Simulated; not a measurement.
Reaction (atomization): `CS[SiH](O)S` → C• + 6 H• + O• + 2 S• + Si•

Computed with an electronic-structure code on PBE0-D4/def2-TZVP structures; ΔE is electronic, products minus reactants. CCSD(T)/CBS adds triple-zeta CCSD(T) − MP2 to the extrapolated MP2 energy (def2 sets, frozen cores). This one scheme is used for every species, atoms too. Functionals use def2-TZVPP. B3LYP here is the variant with VWN-RPA as its local correlation; programs differ in this. No spin–orbit coupling; open shells (•) take unrestricted orbitals. Spin–orbit coupling would lower the free atoms: a little for C, O, S, Si. Each species was taken in one conformer, which may not be the lowest.

```
             level  ΔE (kcal/mol)  difference from CCSD(T)/CBS
            PBE-D4          936.7                          9.3
         r2SCAN-D4          928.3                          0.9
           PBE0-D4          922.3                         -5.1
          B3LYP-D4          920.0                         -7.4
           ωB97X-V          929.8                          2.4
           ωB97M-V          930.3                          2.9
            B2PLYP          909.6                        -17.8
               PBE          929.6                          2.2
            r2SCAN          926.6                         -0.8
              PBE0          916.3                        -11.1
             B3LYP          908.5                        -18.9
     HF/def2-TZVPP          664.7                       -262.7
    MP2/def2-TZVPP          913.0                        -14.4
SCS-MP2/def2-TZVPP          908.7                        -18.7
   CCSD/def2-TZVPP          883.5                        -43.9
CCSD(T)/def2-TZVPP          898.2                        -29.2
     HF/def2-QZVPP          666.1                       -261.3
    MP2/def2-QZVPP          930.2                          2.8
SCS-MP2/def2-QZVPP          927.7                          0.3
      HF/CBS(def2)          666.3                       -261.1
     MP2/CBS(def2)          942.1                         14.7
    CCSD/CBS(def2)          912.6                        -14.8
       CCSD(T)/CBS          927.4                            0
```

Largest T1 diagnostic among the species: 0.012.

From PBE to PBE0 (25 % exact exchange), in def2-TZVPP and without D4, ΔE moves by −13.3 kcal/mol: exact exchange takes away binding that semilocal exchange gives to molecules. In def2-TZVPP, CCSD(T) changes the Hartree–Fock value by +233.6 kcal/mol (the triples alone add +14.7 kcal/mol) and MP2 changes it by +248.3 kcal/mol; breaking electron pairs costs correlation energy, which Hartree–Fock lacks. The D4 term adds +11.5 kcal/mol with B3LYP and +6.0 kcal/mol with PBE0; it sums over pairs of atoms, weighted by their polarisabilities, and B3LYP, whose exchange is more repulsive, gets the larger term.

For atomizations the MP2-based limit and the directly extrapolated one differ by several kJ/mol either way, and by 10 to 25 for some Ge, Se and Sn compounds, so smaller differences from it don't rank the levels.

Wall times of runs on species here (11 atoms): PBE-D4/def2-TZVPP single point, 3.1 s; B3LYP-D4/def2-TZVPP single point, 6 s; r2SCAN-D4/def2-TZVPP single point, 6.5 s; wB97M-V/def2-TZVPP single point, 14 s; MP2/def2-QZVPP single point, 25 s; CCSD(T)/def2-TZVPP single point, 3.3 min. They ran on 4 threads of Arm Neoverse V1. The hosts were shared, so the times are rough. The program was a development build.
